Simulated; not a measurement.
## Abstraction of Cl: C4H9ClO + SbCl2 → C4H9O + SbCl3

Species: C4H9ClO (2-chloroethyl ethyl ether) `CCOCCCl`, singlet; SbCl2 `[Cl][Sb][Cl]`, doublet; C4H9O `[CH2]COCC`, doublet; SbCl3 (antimony trichloride) `[Cl][Sb]([Cl])[Cl]`, singlet. A radical takes Cl: the energy is the difference in strength between the C–Cl bond broken and the Sb–Cl bond made.

Shapes, held fixed at every level: PBE0-D4/def2-TZVP. Flexible molecules stand in one conformer, not always the lowest. Programs: an electronic-structure code. Electronic energies: no zero-point or thermal term.

(1) Estimate ΔE of this reaction.

Answers

(1) The highest level, CCSD(T)/def2-TZVPP, gives ΔE = +46.6 kJ/mol; the levels span +28.3 to +47.8. The column of differences is taken from that level and isn't an error. No measured value is set beside it here. Open shells run unrestricted. For atoms past krypton def2 sets carry core potentials with scalar relativity. Outer-core shells of Sb are correlated in most correlated rows, in sets that cover them unevenly.

| level | kind | ΔE (kJ/mol) | less CCSD(T)/def2-TZVPP |
| --- | --- | --- | --- |
| MP2/def2-TZVPP | perturbation theory | +47.8 | +1.2 |
| HF/def2-TZVPP | Hartree–Fock | +28.3 | -18.3 |
| PBE-D4/def2-TZVPP | GGA | +32.1 | -14.5 |
| PBE0-D4/def2-TZVPP | global hybrid | +35.6 | -11.0 |
| wB97M-V/def2-TZVPP | range-separated hybrid | +45.3 | -1.3 |
| B2PLYP/def2-TZVPP | double hybrid | +39.6 | -7.0 |
| CCSD/def2-TZVPP | coupled cluster or CI | +46.3 | -0.3 |
| CCSD(T)/def2-TZVPP | coupled cluster or CI | +46.6 | 0.0 |

Run times: 23 timed runs behind this (inputs of 3 to 15 atoms) needed 2.1 s to 2.4 min of wall time each (median 7 s), on 2 threads of AMD EPYC 7R13 (where recorded), plus one NVIDIA H100 GPU for 11 of the runs. Some hosts and some GPUs were shared with other jobs. The program was a development build.
